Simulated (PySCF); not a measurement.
C8H9N3O2. Atoms are numbered in the order given.

```xyz
22

C      1.3468     3.7151     0.0000
O     -0.0470     3.4700     0.0000
C     -0.4552     2.2239     0.0000
N     -1.6734     1.8033     0.0000
N     -1.5906     0.4298     0.0000
C     -0.3332     0.1147     0.0000
C      0.3134    -1.1674     0.0000
C      1.6743    -1.4553     0.0000
C      1.8012    -2.8596     0.0000
C      0.5192    -3.3800     0.0000
N     -0.3785    -2.3562     0.0000
C     -1.8153    -2.5100     0.0000
O      0.4564     1.2297     0.0000
H      1.8251     3.2915     0.8966
H      1.8251     3.2915    -0.8966
H      1.4624     4.8047     0.0000
H      2.4711    -0.7152     0.0000
H      2.7239    -3.4354     0.0000
H      0.1758    -4.4125     0.0000
H     -2.0487    -3.5819     0.0000
H     -2.2598    -2.0343     0.8844
H     -2.2598    -2.0343    -0.8844
```
Charge 0, spin multiplicity 1.

Coordinates come from a PBE0-D3(BJ)/def2-SVP optimisation. The structure was generated by enumeration, and PubChem lists no compound with its InChIKey, so it may never have been made. Other conformers were not sampled.

The numbers are results of PBE/def2-SVP run with PySCF, not measurements.

ESP charges are fitted to the potential on shells at 1.4 to 2.0 van der Waals radii. Atomic charges (e):

```csv
atom,ESP fit,IAO,Mulliken,Löwdin,meta-Löwdin
C1,-0.04,-0.21,0.13,0.07,-0.10
O2,-0.39,-0.26,-0.22,-0.03,-0.27
C3,0.88,0.43,0.20,0.02,0.41
N4,-0.56,-0.25,-0.09,-0.11,-0.23
N5,-0.23,-0.23,-0.14,-0.09,-0.22
C6,0.55,0.24,0.08,-0.01,0.22
C7,-0.38,0.00,0.05,-0.06,0.00
C8,-0.12,-0.20,-0.05,-0.06,-0.16
C9,-0.21,-0.21,-0.01,-0.08,-0.17
C10,-0.27,-0.10,0.06,-0.02,-0.08
N11,0.40,-0.02,-0.19,0.08,0.01
C12,-0.36,-0.31,0.12,0.02,-0.21
O13,-0.36,-0.26,-0.20,0.00,-0.26
H14,0.07,0.14,0.04,0.03,0.11
H15,0.07,0.14,0.04,0.03,0.11
H16,0.12,0.17,0.06,0.04,0.13
H17,0.14,0.15,-0.02,0.03,0.11
H18,0.16,0.15,-0.01,0.03,0.11
H19,0.17,0.15,0.00,0.02,0.11
H20,0.13,0.15,0.03,0.03,0.11
H21,0.11,0.16,0.06,0.04,0.13
H22,0.11,0.16,0.06,0.04,0.13
```

Computed Mayer and Wiberg (Löwdin basis) orders of the bonds:
| bond | Mayer | Wiberg |
|---|---|---|
| C1–O2 | 0.94 | 1.10 |
| O2–C3 | 1.24 | 1.41 |
| C3–N4 | 1.68 | 1.83 |
| N4–N5 | 1.12 | 1.32 |
| N5–C6 | 1.67 | 1.80 |
| C6–C7 | 1.07 | 1.17 |
| C7–C8 | 1.40 | 1.43 |
| C8–C9 | 1.32 | 1.40 |
| C9–C10 | 1.42 | 1.52 |
| C7–N11 | 1.21 | 1.23 |
| C10–N11 | 1.22 | 1.32 |
| N11–C12 | 0.99 | 1.05 |
| C3–O13 | 1.09 | 1.28 |
| C6–O13 | 1.15 | 1.22 |
| C1–H14 | 0.96 | 0.96 |
| C1–H15 | 0.96 | 0.96 |
| C1–H16 | 0.98 | 0.97 |
| C8–H17 | 1.00 | 0.94 |
| C9–H18 | 1.00 | 0.94 |
| C10–H19 | 0.98 | 0.95 |
| C12–H20 | 0.96 | 0.96 |
| C12–H21 | 0.96 | 0.95 |
| C12–H22 | 0.96 | 0.95 |
